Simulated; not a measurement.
Ta, 73 electrons, occupied as [Xe] 4f14 5d3 5f2 (not the ground configuration).

Method: scalar-relativistic Kohn-Sham, exchange-only PBE, spin-polarised, spherical densities, point nucleus; open shells are filled with parallel spins first (spin-orbit coupling, left out, can overturn this in heavy ions); computed with a radial shooting solver on a logarithmic mesh with Libxc functionals.

Energy parts (eV):
total: -424488.75
kinetic: 466596.02
electron-nucleus: -1047997.07
Hartree: 165363.25
exchange: -8450.94

Orbitals (lengths in bohr, moments of r in powers of bohr; r(max) is where P^2 peaks):
orbital	occ.	eigenvalue (eV)	<1/r>	<r^4>	r(max)	<r^2>
1s up	1	-67382.14	85.47	6.199e-07	0.01167	0.0004785
1s down	1	-67382.15	85.47	6.199e-07	0.01167	0.0004785
2s up	1	-11583.84	19.97	0.00009378	0.06684	0.007373
2s down	1	-11583.72	19.97	0.00009378	0.06684	0.007373
2p up	3	-10151.55	18.15	0.00007326	0.05476	0.006083
2p down	3	-10151.47	18.15	0.00007326	0.05476	0.006083
3s up	1	-2659.809	7.390	0.003462	0.1886	0.04794
3s down	1	-2659.796	7.389	0.003462	0.1886	0.04794
3p up	3	-2233.914	6.836	0.003714	0.1865	0.04866
3p down	3	-2233.897	6.836	0.003713	0.1865	0.04866
3d up	5	-1737.308	6.463	0.002875	0.1519	0.04038
3d down	5	-1737.247	6.463	0.002875	0.1519	0.04038
4s up	1	-548.6927	3.135	0.08199	0.4288	0.2376
4s down	1	-548.6184	3.135	0.08198	0.4288	0.2376
4p up	3	-409.0077	2.851	0.1094	0.4495	0.2706
4p down	3	-408.9403	2.851	0.1093	0.4495	0.2706
4d up	5	-230.3309	2.532	0.1635	0.4614	0.3175
4d down	5	-230.2430	2.532	0.1630	0.4614	0.3172
4f up	7	-32.9881	1.997	0.7119	0.4413	0.5275
4f down	7	-32.6921	2.007	0.6595	0.4410	0.5144
5s up	1	-81.8479	1.207	2.787	0.9902	1.371
5s down	1	-80.5209	1.218	2.697	0.9861	1.350
5p up	3	-48.5026	1.007	5.691	1.129	1.915
5p down	3	-46.6332	1.020	5.466	1.120	1.877
5d up	3	-12.4202	0.6393	42.10	1.572	4.811
5d down	0	-9.8568	0.6428	43.48	1.545	4.847
5f up	2	-0.5107	0.1130	25990	8.869	124.3

The highest occupied level is 5f up at -0.511 eV. The configuration is held as typed, so some empty levels lie below it. Summed over all electrons, <r^2> = 290.5 bohr^2, which gives a Langevin (diamagnetic) susceptibility term of -230 x 10^-6 cm^3/mol. Spin moment in Bohr magnetons: 5.

Run on one thread of a shared host, so times are rough (Arm Neoverse V2): 0.33 s of CPU time, 0.33 s wall, 17 iterations on 2725 mesh points.
